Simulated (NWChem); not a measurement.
System: B$_{2}$H$_{6}$; SMILES of its parts B.B

The following NWChem deck was run.

```
start job
memory heap 200 mb stack 900 mb global 1100 mb
geometry units angstroms noautosym nocenter noautoz
  B      0.000000     0.881162     0.000000
  B      0.000000    -0.881162     0.000000
  H      0.000000     0.000000     0.993682
  H      1.051262     1.467041     0.000000
  H     -1.051262     1.467041     0.000000
  H      0.000000     0.000000    -0.993682
  H      1.051262    -1.467041     0.000000
  H     -1.051262    -1.467041     0.000000
end
basis spherical
  B library pcsseg-1
  H library pcsseg-1
end
dft
  xc kt2
  iterations 150
end
property
  shielding 3 1 3 4
end
task dft property
```

All runs use the structure optimised with PBE0/def2-SVP.

GIAO values for the isolated, static molecule; σ is the absolute isotropic shielding, δ = σ(reference) − σ with the isolated reference molecule computed at the same levels (11B: boron trifluoride, 1H: tetramethylsilane).

Atoms are numbered as in the input.

**Question.** What results follow from this input? (KT2/pcSseg-1, GIAO.) Quantities: δ B1 (ppm); δ H3 (ppm); δ H4 (ppm).

**Answer.** 
```
Property    Value
----------  -----
δ B1 (ppm)    7.1
δ H3 (ppm)  -0.50
δ H4 (ppm)   4.65
```
